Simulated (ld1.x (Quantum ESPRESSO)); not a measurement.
**PBEsol ultrasoft dataset for Ti, fully relativistic all-electron reference.**

ld1.x (Quantum ESPRESSO) 7.5 was run on this input:

```
&input
   title='Ti', zed=22., rel=2, dft='PBESOL', iswitch=3,
   config='[Ar] 3d2 4s1.5 4p0', rel_dist='average',
   nld=5, rlderiv=2.45, eminld=-7.0, emaxld=5.0, deld=0.02
 /
 &inputp
   pseudotype=3, tm=.true., lloc=-2, rcloc=2.15,
   nlcc=.false.,
   which_augfun='PSQ', rmatch_augfun_nc=.true.,
   file_pseudopw='Ti.UPF', file_wfcaegen='ae.wfc', file_wfcncgen='nc.wfc', file_beta='beta', file_chi='chi', file_wfcusgen='us.wfc'
 /
6
3S  1  0   2.00   0.00  1.85  1.95  0.0
4S  2  0   1.50   0.00  1.85  1.95  0.0
3P  2  1   6.00   0.00  1.90  2.25  0.0
4P  3  1   0.00   0.00  1.90  2.25  0.0
3D  3  2   2.00   0.00  1.60  2.05  0.0
3D  3  2   0.00  -0.10  1.60  2.05  0.0
 &test
   configts(1)='3s2 3p6 3d2 4s1.5 4p0'
 /
```

Command:

```bash
ld1.x < Ti.in > Ti.out
```

The program printed (shortened: banner, matrices, multipoles, cross overlaps and the repeated all-electron block are left out):

```
Program LD1 v.7.5
     --------------------------- All-electron run ----------------------------

     Ti
     dirac relativistic calculation

     atomic number is 22.00
     dft =PBESOL   lsd =0 sic =0 latt =0  beta=0.20 tr2=1.0E-14
     Exchange-correlation= PBESOL
                           (   1   4  10   8   0   0   0)
     mesh =1177 r(mesh) = 100.37945 a.u. xmin = -7.00 dx = 0.01250
     1 Ry =  13.60569312 eV, c = 137.03599908

     n l j   nl                  e(Ry)          e(Ha)          e(eV)
     Spin orbit split results
     1 0 0.5 1S 1( 2.00)      -357.6148      -178.8074     -4865.5971
     2 0 0.5 2S 1( 2.00)       -39.6564       -19.8282      -539.5524
     2 1 0.5 2P 1( 2.00)       -33.1550       -16.5775      -451.0973
     2 1 1.5 2P 1( 4.00)       -32.7315       -16.3658      -445.3349
     3 0 0.5 3S 1( 2.00)        -4.8442        -2.4221       -65.9087
     3 1 0.5 3P 1( 2.00)        -3.1370        -1.5685       -42.6807
     3 1 1.5 3P 1( 4.00)        -3.0885        -1.5443       -42.0218
     3 2 1.5 3D 1( 0.80)        -0.5659        -0.2829        -7.6988
     3 2 2.5 3D 1( 1.20)        -0.5624        -0.2812        -7.6514
     4 0 0.5 4S 1( 1.50)        -0.5389        -0.2694        -7.3316
     4 1 0.5 4P 1( 0.00)        -0.2898        -0.1449        -3.9426
     4 1 1.5 4P 1( 0.00)        -0.2870        -0.1435        -3.9050
     Averaged results
     1 0     1S 1( 2.00)      -357.6148      -178.8074     -4865.5971
     2 0     2S 1( 2.00)       -39.6564       -19.8282      -539.5524
     2 1     2P 1( 6.00)       -32.8727       -16.4363      -447.2557
     3 0     3S 1( 2.00)        -4.8442        -2.4221       -65.9087
     3 1     3P 1( 6.00)        -3.1047        -1.5523       -42.2414
     3 2     3D 1( 2.00)        -0.5638        -0.2819        -7.6704
     4 0     4S 1( 1.50)        -0.5389        -0.2694        -7.3316
     4 1     4P 1( 0.00)        -0.2879        -0.1440        -3.9175

     final scf error:  3.0E-15 reached in  24 iterations

     Etot =   -1705.000538 Ry,    -852.500269 Ha,  -23197.714088 eV

     Ekin =    1721.403264 Ry,     860.701632 Ha,   23420.884550 eV
     Encl =   -4052.785152 Ry,   -2026.392576 Ha,  -55140.951073 eV
     Eh   =     708.127429 Ry,     354.063715 Ha,    9634.564496 eV
     Exc  =     -81.746079 Ry,     -40.873039 Ha,   -1112.212060 eV

     normalization and overlap integrals

     s(1S/1S) =  1.000000  <r> =   0.0696  <r2> =    0.0065  r(max) =   0.0455
     s(2S/2S) =  1.000000  <r> =   0.3251  <r2> =    0.1251  r(max) =   0.2682
     s(2P/2P) =  1.000000  <r> =   0.2883  <r2> =    0.1026  r(max) =   0.2169
     s(2P/2P) =  1.000000  <r> =   0.2910  <r2> =    0.1044  r(max) =   0.2196
     s(3S/3S) =  1.000000  <r> =   1.0080  <r2> =    1.1729  r(max) =   0.8685
     s(3P/3P) =  1.000000  <r> =   1.0814  <r2> =    1.3792  r(max) =   0.9016
     s(3P/3P) =  1.000000  <r> =   1.0896  <r2> =    1.4003  r(max) =   0.9016
     s(3D/3D) =  1.000000  <r> =   1.5634  <r2> =    3.2650  r(max) =   0.9841
     s(3D/3D) =  1.000000  <r> =   1.5688  <r2> =    3.2881  r(max) =   0.9841
     s(4S/4S) =  1.000000  <r> =   3.3262  <r2> =   12.6444  r(max) =   2.8475
     s(4P/4P) =  1.000000  <r> =   4.2351  <r2> =   20.7016  r(max) =   3.5217
     s(4P/4P) =  1.000000  <r> =   4.2609  <r2> =   20.9505  r(max) =   3.5660

     ------------------------ End of All-electron run ------------------------

     --------------------- Generating US pseudopotential ---------------------

      Generating local potential from pseudized AE potential:
      Matching radius rcloc =   2.1500
      Enforcing V''(0)=0 (lloc=-2)

      Local pseudo, rcloc= 2.136 Estimated cut-off energy=     7.16 Ry

     Fully relativistic calculation: |psi|^2

     Wfc 3S LC norm =  0.99977802 SC norm =  0.00022193 missing  0.00000005

     Wfc 4S LC norm =  0.99997461 SC norm =  0.00002268 missing  0.00000271

     Wfc 3P LC norm =  0.99980946 SC norm =  0.00019048 missing  0.00000007

     Wfc 3P LC norm =  0.99981175 SC norm =  0.00018803 missing  0.00000022

     Wfc 4P LC norm =  0.99998400 SC norm =  0.00001527 missing  0.00000073

     Wfc 4P LC norm =  0.99998416 SC norm =  0.00001181 missing  0.00000403

     Wfc 3D LC norm =  0.99989934 SC norm =  0.00010064 missing  0.00000002

     Wfc 3D LC norm =  0.99989986 SC norm =  0.00009741 missing  0.00000274
      Wfc-us  3S rcutus= 1.933  Estimated cut-off energy=    15.00 Ry
      Wfc-us  4S rcutus= 1.933  Estimated cut-off energy=    31.06 Ry
      Wfc-us  3P rcutus= 2.246  Estimated cut-off energy=    17.32 Ry
      Wfc-us  3P rcutus= 2.246  Estimated cut-off energy=    17.30 Ry
      Wfc-us  4P rcutus= 2.246  Estimated cut-off energy=    32.96 Ry
      Wfc-us  4P rcutus= 2.246  Estimated cut-off energy=    32.92 Ry
      Wfc-us  3D rcutus= 2.032  Estimated cut-off energy=    28.00 Ry
      Wfc-us  3D rcutus= 2.032  Estimated cut-off energy=    27.99 Ry
      Wfc-us  3D rcutus= 2.032  Estimated cut-off energy=    33.17 Ry
      Wfc-us  3D rcutus= 2.032  Estimated cut-off energy=    33.05 Ry

     Q pseudized with Bessel functions
     Expected ecutrho=     161.2221 due to l1=  2   l2=  2

     ------------------- End of pseudopotential generation -------------------

     Computing logarithmic derivative in   2.43568
     Computing logarithmic derivative in   2.43568
     Computing the partial wave expansion
     R is outside the sphere for l=    0 j= 0.50
     R is outside the sphere for l=    0 j= 0.50
     R is outside the sphere for l=    1 j= 0.50
     R is outside the sphere for l=    1 j= 0.50
     R is outside the sphere for l=    1 j= 1.50
     R is outside the sphere for l=    1 j= 1.50
     R is outside the sphere for l=    2 j= 1.50
     R is outside the sphere for l=    2 j= 1.50
     R is outside the sphere for l=    2 j= 2.50
     R is outside the sphere for l=    2 j= 2.50

     ---------------------- Testing the pseudopotential ----------------------

     Ti
     dirac relativistic calculation

     atomic number is 22.00   valence charge is 12.00
     dft =PBESOL   lsd =0 sic =0 latt =0  beta=0.20 tr2=1.0E-14
     mesh =1177 r(mesh) = 100.37945 xmin = -7.00 dx = 0.01250

     n l  j  nl             e AE (Ry)       e PS (Ry)    De AE-PS (Ry)
     1 0 0.5 3S   1( 2.00)       -4.84420       -4.84420        0.00000
     2 1 0.5 3P   1( 2.00)       -3.13697       -3.13697        0.00000
     2 1 1.5 3P   1( 4.00)       -3.08855       -3.08855        0.00000
     3 2 1.5 3D   1( 0.80)       -0.56585       -0.56585       -0.00000
     3 2 2.5 3D   1( 1.20)       -0.56237       -0.56237        0.00000
     2 0 0.5 4S   1( 1.50)       -0.53887       -0.53887        0.00000
     3 1 0.5 4P   1( 0.00)       -0.28978       -0.28978       -0.00000
     3 1 1.5 4P   1( 0.00)       -0.28701       -0.28701       -0.00000

     eps = 5.4E-15  iter =  5

     Etot =   -1705.000538 Ry,    -852.500269 Ha,  -23197.714088 eV
     Etotps =  -118.587626 Ry,     -59.293813 Ha,   -1613.466854 eV

     Ekin =      19.573533 Ry,       9.786766 Ha,     266.311479 eV
     Encl =    -201.539778 Ry,    -100.769889 Ha,   -2742.088373 eV
     Ehrt =      92.634886 Ry,      46.317443 Ha,    1260.361826 eV
     Ecxc =     -13.957421 Ry,      -6.978711 Ha,    -189.900392 eV
     Epseu=     -15.298845 Ry,      -7.649423 Ha,    -208.151393 eV

     ---------------------- End of pseudopotential test ----------------------
```

Generation and configuration tests took about 2.5 s on one core of a shared server CPU.

Transferability test of the new file with ld1.x, input:

```
&input
   title='Ti', zed=22., rel=2, dft='PBESOL', iswitch=2,
   config='[Ar] 3d2 4s1.5 4p0', rel_dist='average'
 /
 &test
   file_pseudo='Ti.UPF', nconf=8,
   configts(1)='3s2 3p6 3d2 4s1.5 4p0',
   configts(2)='3s2 3p6 3d2 4s2 4p0',
   configts(3)='3s2 3p6 3d2 4s1 4p0',
   configts(4)='3s2 3p6 3d2 4s0 4p0',
   configts(5)='3s2 3p6 3d3 4s0 4p0',
   configts(6)='3s2 3p6 3d1 4s0 4p0',
   configts(7)='3s2 3p6 3d2 4s0 4p1',
   configts(8)='3s2 3p5 3d2 4s2 4p0'
 /
```

```bash
ld1.x < Ti.test.in > Ti.test.out
```

Pseudopotential blocks of its output, shortened (energy terms left out):

```
     ---------------------- Testing the pseudopotential ----------------------

     n l  j  nl             e AE (Ry)       e PS (Ry)    De AE-PS (Ry)
     1 0 0.5 3S   1( 2.00)       -4.84420       -4.84420        0.00000
     2 1 0.5 3P   1( 2.00)       -3.13697       -3.13697        0.00000
     2 1 1.5 3P   1( 4.00)       -3.08855       -3.08855        0.00000
     3 2 1.5 3D   1( 0.80)       -0.56585       -0.56585       -0.00000
     3 2 2.5 3D   1( 1.20)       -0.56237       -0.56237        0.00000
     2 0 0.5 4S   1( 1.50)       -0.53887       -0.53887        0.00000
     3 1 0.5 4P   1( 0.00)       -0.28978       -0.28978       -0.00000
     3 1 1.5 4P   1( 0.00)       -0.28701       -0.28701       -0.00000

     eps = 8.7E-15  iter =  5

     Etot =   -1705.000538 Ry,    -852.500269 Ha,  -23197.714088 eV
     Etotps =  -118.587626 Ry,     -59.293813 Ha,   -1613.466854 eV

     ---------------------- End of pseudopotential test ----------------------

          ---------------------- Testing the pseudopotential ----------------------

     n l  j  nl             e AE (Ry)       e PS (Ry)    De AE-PS (Ry)
     1 0 0.5 3S   1( 2.00)       -4.58930       -4.58699       -0.00230
     2 1 0.5 3P   1( 2.00)       -2.88178       -2.88025       -0.00152
     2 1 1.5 3P   1( 4.00)       -2.83331       -2.83186       -0.00145
     3 2 1.5 3D   1( 0.80)       -0.31633       -0.31611       -0.00022
     3 2 2.5 3D   1( 1.20)       -0.31294       -0.31273       -0.00021
     2 0 0.5 4S   1( 2.00)       -0.32902       -0.32890       -0.00012
     3 1 0.5 4P   1( 0.00)       -0.10786       -0.10882        0.00096
     3 1 1.5 4P   1( 0.00)       -0.10582       -0.10675        0.00093

     eps = 7.9E-15  iter = 15

     Etot =   -1705.216893 Ry,    -852.608447 Ha,  -23200.657757 eV
     Etotps =  -118.803936 Ry,     -59.401968 Ha,   -1616.409900 eV
     dEtot_ae =      -0.216356 Ry
     dEtot_ps =      -0.216310 Ry,   Delta E=      -0.000046 Ry

     ---------------------- End of pseudopotential test ----------------------

          ---------------------- Testing the pseudopotential ----------------------

     n l  j  nl             e AE (Ry)       e PS (Ry)    De AE-PS (Ry)
     1 0 0.5 3S   1( 2.00)       -5.12540       -5.12961        0.00421
     2 1 0.5 3P   1( 2.00)       -3.41823       -3.42117        0.00294
     2 1 1.5 3P   1( 4.00)       -3.36982       -3.37265        0.00283
     3 2 1.5 3D   1( 0.80)       -0.83901       -0.83988        0.00088
     3 2 2.5 3D   1( 1.20)       -0.83543       -0.83628        0.00086
     2 0 0.5 4S   1( 1.00)       -0.76067       -0.76145        0.00077
     3 1 0.5 4P   1( 0.00)       -0.48607       -0.48355       -0.00252
     3 1 1.5 4P   1( 0.00)       -0.48260       -0.48016       -0.00244

     eps = 8.1E-15  iter = 13

     Etot =   -1704.676028 Ry,    -852.338014 Ha,  -23193.298912 eV
     Etotps =  -118.262967 Ry,     -59.131483 Ha,   -1609.049632 eV
     dEtot_ae =       0.324509 Ry
     dEtot_ps =       0.324660 Ry,   Delta E=      -0.000150 Ry

     ---------------------- End of pseudopotential test ----------------------
```

The test run then stopped with an error in chargeps: “negative rho”.
